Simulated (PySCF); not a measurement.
Species: C6H16OSi2.
Geometry (PBE0-D3(BJ)/def2-SVP, Å), atoms numbered from 1 in this order:
```xyz
25
C6H16OSi2 angstrom
C     -3.4374   -0.3025   -0.6476
C     -2.0955   -1.0199   -0.7737
Si    -0.6539   -0.1466    0.0507
C     -0.3094    1.5105   -0.7586
C     -0.9378    0.0687    1.8900
O      0.6784   -1.1460   -0.1632
Si     2.3200   -1.1583   -0.0472
C      3.2398    0.1683    0.8453
C      3.3609    0.2084   -0.7150
H     -4.2478   -0.8545   -1.1491
H     -3.7357   -0.1777    0.4058
H     -3.4071    0.7034   -1.0967
H     -2.1556   -2.0342   -0.3417
H     -1.8314   -1.1659   -1.8358
H     -0.0473    1.3808   -1.8203
H      0.5248    2.0315   -0.2625
H     -1.1909    2.1690   -0.7041
H     -1.1224   -0.9038    2.3727
H     -0.0560    0.5221    2.3695
H     -1.8037    0.7192    2.0911
H      2.8212   -2.5502   -0.0530
H      4.1580   -0.0520    1.4023
H      2.6868    1.0022    1.2956
H      2.8886    1.0678   -1.2054
H      4.3532   -0.0040   -1.1298
```

The calculation used PBE0-D3(BJ)/def2-SVP geometry optimisation, gas phase (PySCF 2.14.0).

Take the most abundant isotopes and a rigid rotor. The values belong to one conformer with, in the numbering `[CH3:1][CH2:2][Si:3]([CH3:4])([CH3:5])[O:6][SiH:7]1[CH2:8][CH2:9]1`, C1–C2–Si3–C4 -64°, C2–Si3–O6–Si7 166°, Si3–O6–Si7–C8 14°.

Q: What are A, B and C (MHz)?

A: Ia = 223.26, Ib = 847.58, Ic = 857.23 u·Å²; 505379 MHz·u·Å²/I gives A = 2264, B = 596.3, C = 589.6 MHz.

Q: Classify the top.

A: A near-prolate asymmetric top: κ = (2 × 596.3 − 2264 − 589.6)/(2264 − 589.6) = -0.99.

Q: Is it planar, by Δ = Ic − Ia − Ib?

A: Not planar: Δ = Ic − Ia − Ib = -213.62 u·Å². For a rigid frame Δ = −2 Σ m c², so Σ m c² = 106.81 u·Å² lies off the ab plane: 32.25 from hydrogen and 74.56 from heavier atoms. The atom farthest from that plane is 2.56 Å away.

Q: Give the other two planar moments, Paa and Pbb, and the rms extents of the mass along the axes.

A: Paa = Σ m a² = (Ib + Ic − Ia)/2 = 740.77 and Pbb = Σ m b² = (Ia + Ic − Ib)/2 = 116.45 u·Å². With the mass M = 160.07 u, the rms extents √(P/M) along a, b and c are 2.15, 0.85, 0.82 Å.

Q: Where do the levels up to J = 2 lie, in K?

A: Above 0(0,0), as E/k:
J = 1: 1(0,1) 0.057, 1(1,1) 0.137, 1(1,0) 0.137
J = 2: 2(0,2) 0.171, 2(1,2) 0.250, 2(1,1) 0.251, 2(2,1) 0.491, 2(2,0) 0.491
The levels of one J sum to (2J + 1)J(J + 1)(A + B + C)/3.

Q: Which types of transition are allowed, and where do some lines up to J = 2 fall?

A: The dipole components are |μa| = 0.85 D, |μb| = 0.65 D, |μc| = 0.00 D. The squared components, which scale the intensities, stand as 1.00 : 0.59 : 0.00 (a : b : c). Some lines, for components of 0.1 D or more:

| type | branch | J(Ka,Kc) | MHz | lower level (cm⁻¹) |
| --- | --- | --- | --- | --- |
| b | R | 2(0,2) ← 1(1,1) | 704 | 0.095 |
| a | R | 1(0,1) ← 0(0,0) | 1186 | 0.000 |
| b | Q | 1(1,0) ← 1(0,1) | 1674 | 0.040 |
| b | Q | 2(1,1) ← 2(0,2) | 1681 | 0.119 |
| a | R | 2(1,2) ← 1(1,1) | 2365 | 0.095 |
| a | R | 2(0,2) ← 1(0,1) | 2372 | 0.040 |
| a | R | 2(1,1) ← 1(1,0) | 2378 | 0.095 |
| b | R | 1(1,1) ← 0(0,0) | 2853 | 0.000 |
| b | R | 2(1,2) ← 1(0,1) | 4032 | 0.040 |
| b | Q | 2(2,0) ← 2(1,1) | 5002 | 0.175 |
| b | Q | 2(2,1) ← 2(1,2) | 5022 | 0.174 |
| b | R | 2(2,1) ← 1(1,0) | 7380 | 0.095 |
| b | R | 2(2,0) ← 1(1,1) | 7387 | 0.095 |

Q: Estimate the classical rotational partition function at 50 K, 100 K and 200 K.

A: Point group C1, symmetry number σ = 1; q = (√π/σ)·√((kT/h)³/(ABC)), k/h = 20836.6 MHz/K: 66800 at 50 K, 189000 at 100 K, 535000 at 200 K.

Stationary, but not proved a minimum. Constants of a rigid frame at the computed geometry: no zero-point averaging, no centrifugal distortion. A rigid rotor knows nothing of internal rotation, which can split or shift real lines.

Run time: the PBE0-D3(BJ)/def2-SVP geometry optimisation behind this (25 atoms in its input) took 3.5 min of wall time on one thread (processor not recorded).
